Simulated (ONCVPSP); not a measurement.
## Nb: ONCV pseudisation with PBEsol, scalar-relativistic reference atom.

ONCVPSP 4.0.1 input, shortened (lines: element, Z, core and valence counts, functional; n l f; lmax; l rc ep ncon nbas qcut; lloc lpopt rc5 dvloc0; l nproj debl; icmod fcfact rcfact), PBEsol, scalar-relativistic:

```
  Nb 41.00    7    3  -116133      upf
    1    0    2.00
    2    0    2.00
    2    1    6.00
    3    0    2.00
    3    1    6.00
    3    2   10.00
    4    0    2.00
    4    1    6.00
    4    2    4.00
    5    0    1.00
    3
    0    2.35    0.00    5    9    3.50
    1    0.55    0.00    4    7   12.10
    2    2.80    0.00    3    7    6.00
    3    2.95    0.35    3    6    3.50
    4    4    0.40    6.00
    0    3    0.40
    1    1    1.70
    2    1    1.20
    3    1    1.90
    3    4.50    1.70
```

All-electron outer shells of the reference configuration (PBEsol, scalar-relativistic, ld1.x):

```json
{"shell": "4s", "level (eV)": "-58.35", "outermost node (bohr)": "0.53", "outermost maximum (bohr)": "1.04"}
{"shell": "4p", "level (eV)": "-34.49", "outermost node (bohr)": "0.54", "outermost maximum (bohr)": "1.12"}
{"shell": "5s", "level (eV)": "-4.01", "outermost node (bohr)": "1.41", "outermost maximum (bohr)": "3.08"}
{"shell": "4d", "level (eV)": "-3.06", "outermost node (bohr)": "0.55", "outermost maximum (bohr)": "1.51"}
```

**Question.** Is a potential produced?

**Answer.** No. ONCVPSP 4.0.1 stopped with "optimize: ERROR ps0norm > uunorm, code will stop": the continuity conditions at rc already need more norm inside rc than the all-electron wave has, so norm conservation cannot be met. It happened in the s channel.

Run time: the ONCVPSP run behind this lasted 0.5 s of wall time on one thread (processor not recorded).
